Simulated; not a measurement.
Reactions of C₂H₄FNOSi (`N#CC(O)(F)[SiH3]`).

Program: an electronic-structure code. Geometries: PBE0-D4/def2-TZVP. ΔE: electronic, gas phase. CBS: MP2 limit from def2 TZ/QZ plus the TZ coupled-cluster correction, frozen cores. This one scheme is used for every species. Functionals use def2-TZVPP. B3LYP here is the variant with VWN-RPA as its local correlation; programs differ in this. Each species was taken in one conformer, which may not be the lowest.

```csv
reaction,B3LYP-D4 (kJ/mol),ωB97X-V (kJ/mol),HF/CBS(def2) (kJ/mol),CCSD(T)/CBS(def2) (kJ/mol)
`N#CC(O)(F)[SiH3]` + H–F → `OC(F)(F)[SiH3]` + `C#N`,-10,-16,-29,-4
`N#CC(O)(F)[SiH3]` + H₂ → `OC(F)[SiH3]` + `C#N`,-44,-46,-70,-49
`N#CC(O)(F)[SiH3]` + `OC(O)O` → `N#COC(O)O` + `OC(F)[SiH3]`,47,51,51,61
`N#CC(O)(F)[SiH3]` → `CO[SiH](F)C#N`,-378,-372,-416,-392
```

Largest T1 diagnostic: 0.014, for `C#N`.

Wall times of runs on species here: CCSD(T)/def2-TZVPP single point (9 runs), 0.1 s to 3.6 min each. They ran on 2 to 4 threads of various Arm Neoverse and Intel Xeon processors (where recorded). Some shared hosts; development build.
